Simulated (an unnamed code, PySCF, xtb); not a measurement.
Torsion H3–C1–Sn2–H6 in CH6Sn (SMILES [CH3][SnH3]); at each angle all else is relaxed with GFN2-xTB, and the levels are single points there.
Geometry at 60° (charge 0, multiplicity 1):
```xyz
8

C     -1.157    -0.082     0.011
Sn     0.984     0.051    -0.012
H     -1.568     0.547     0.792
H     -1.472    -1.103     0.192
H     -1.568     0.240    -0.939
H      1.644    -0.434     1.430
H      1.499     1.603    -0.287
H      1.645    -0.901    -1.198
```
Energies count from the point at 60°.

Cores are frozen in the correlated methods. Filled d and f shells under p-block atoms count as core. CBS: X⁻³ extrapolation of the correlation energy, Hartree–Fock from the larger set.

Codes used: unnamed code (Gaussian basis) for Hartree–Fock, density functionals and correlated methods; PySCF for the dispersion terms; xtb for the GFN methods. Values without a source in brackets are computed. In def2 rows elements past Kr take small-core potentials, without spin–orbit coupling.

Energies in meV.

```tsv
dihedral (°)	GFN1-xTB	BLYP-D3(BJ)/def2-TZVPP	PBE0-D4/def2-TZVPP	MP2/CBS(def2-TZVPP, def2-QZVPP) + ΔCCSD(T)/def2-TZVPP
0	15.2	20.2	23.1	23.4
20	11.3	15.0	17.1	17.2
40	3.7	4.9	5.6	5.5
60	0.0	0.0	0.0	0.0
80	3.7	4.9	5.6	5.5
100	11.3	15.0	17.1	17.2
120	15.2	20.2	23.1	23.4
```

The unnamed code is a quantum-chemistry and plane-wave program.
